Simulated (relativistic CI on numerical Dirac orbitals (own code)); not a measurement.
# What each ingredient does to the levels of Fm89+

Base calculation: Dirac-Coulomb-Breit CI, orbitals from a KLI potential per configuration, a model potential for QED, unscaled Slater integrals.

Configuration list (outside the closed core [Ne]): 3s, 3p, 3d, 4s, 4p, 4d, 4f, 5s, 5p, 5d, 5f, 5g, 6s, 6p, 6d, 7s, 7p. Levels of other configurations are missing.

The lowest level and the first level of each name with at least 55 % of one term (blank where a level has no safe partner in the second run):

```tsv
Level	Base (eV)	Shift (eV)
3s ²S1/2	0.0	0.0
3p ²P°1/2	263.8	0.0
3p ²P°3/2	1919.0	0.0
3d ²D3/2	2189.9	-0.1
3d ²D5/2	2525.7	-0.1
4s ²S1/2	6958.8	+0.3
4p ²P°1/2	7065.8	+0.3
4p ²P°3/2	7742.5	+0.3
4d ²D3/2	7844.9	+0.4
4d ²D5/2	7990.0	+0.4
4f ²F°5/2	8039.1	+0.6
4f ²F°7/2	8103.3	+0.6
5s ²S1/2	10018.6	+0.6
5p ²P°1/2	10071.6	+0.6
```

At this charge energies of transitions that change n are usually good to better than 1 %, and those within a shell (Δn = 0) to a few per cent.

Problem. One thing was changed in a second run, which moved the levels as shown. Which?
A. P86 correlation estimate
B. QED terms removed
C. configuration mixing switched off
D. Breit term removed

Solution. A. P86 correlation estimate. A correlation estimate moves all levels of a configuration together before mixing; mixed levels move by a weighted share.

Time and hardware: two timed runs behind this took 0.76 s of wall time each, on one thread (processor not recorded).
